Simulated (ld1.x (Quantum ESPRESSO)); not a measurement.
**Logarithmic derivatives: Rn (Z = 86), PAW**

ld1.x (Quantum ESPRESSO) 7.5 input, shortened:

```
&input
   title='Rn', zed=86., rel=2, dft='PBE', iswitch=3,
   config='[Xe] 4f14 5d10 6s2 6p5.75', rel_dist='average'
 /
 &inputp
   pseudotype=3, lpaw=.true., tm=.true., lloc=-1, rcloc=1.40,
   nlcc=.true., new_core_ps=.true.,
   which_augfun='PSQ', rmatch_augfun=1.50
 /
6
6S  1  0   2.00   0.00  1.30  1.80  0.0
6S  1  0   0.00   0.55  1.30  1.80  0.0
6P  2  1   5.75   0.00  1.50  1.80  0.0
6P  2  1   0.00   0.20  1.50  1.80  0.0
5D  3  2  10.00   0.00  1.70  2.10  0.0
5D  3  2   0.00   0.60  1.70  2.10  0.0
 &test
   configts(1)='5d10 6s2 6p5.75'
 /
```

Open shells are filled in proportion to 2j + 1 (rel_dist='average').

The phase is arctan(r·u′/u) with u = r·R(r), unwrapped; energies in Ry, scanned from -6 to 5 Ry. A pole is an energy at which the radial function vanishes at the test radius. The pseudo phase is shifted by a multiple of π to meet the all-electron one at the reference energy, and phase errors are pseudo minus all-electron; the curves can meet again beyond the range given. Levels narrower than the energy grid can be missing from the lists of poles.

Problem. For each channel, where are the poles, and over which energies does the pseudopotential scatter like the atom?

Solution.

| channel | radius (bohr) | reference energy (Ry) | poles, all-electron | poles, pseudo | unbroken range about the reference energy with phases within 0.05 rad | phase error 1 Ry above the reference energy (rad) |
| --- | --- | --- | --- | --- | --- | --- |
| s | 2.29 | -1.75 | -0.21 | -0.21 | below 4.8 | -0.000 |
| p1/2 | 2.29 | -0.91 | 1.34 | 1.34 | the whole range | +0.000 |
| p3/2 | 2.29 | -0.64 | 2.42 | 2.42 | the whole range | -0.000 |
| d3/2 | 2.29 | -3.73 | -3.62 | -3.62, 4.97 | the whole range | -0.001 |
| d5/2 | 2.29 | -3.41 | -3.27 | -3.27 | the whole range | -0.001 |

The ghost test of this file was not conclusive.

Phases in the s channel:

```
E (Ry)  all-electron  pseudo
 -6.00         1.342   1.341
 -5.48         1.321   1.321
 -4.96         1.295   1.295
 -4.44         1.257   1.257
 -3.92         1.200   1.200
 -3.40         1.098   1.098
 -2.88         0.870   0.870
 -2.36         0.154   0.154
 -1.84        -0.943  -0.943
 -1.32        -1.332  -1.332
 -0.80        -1.482  -1.482
 -0.28        -1.563  -1.563
  0.24        -1.617  -1.617
  0.76        -1.661  -1.661
  1.28        -1.701  -1.701
  1.80        -1.742  -1.742
  2.32        -1.788  -1.789
  2.84        -1.848  -1.849
  3.36        -1.933  -1.935
  3.88        -2.073  -2.079
  4.40        -2.346  -2.366
  4.92        -2.936  -2.998
```

The calculation behind this took 6 s of wall time on one thread (processor not recorded).
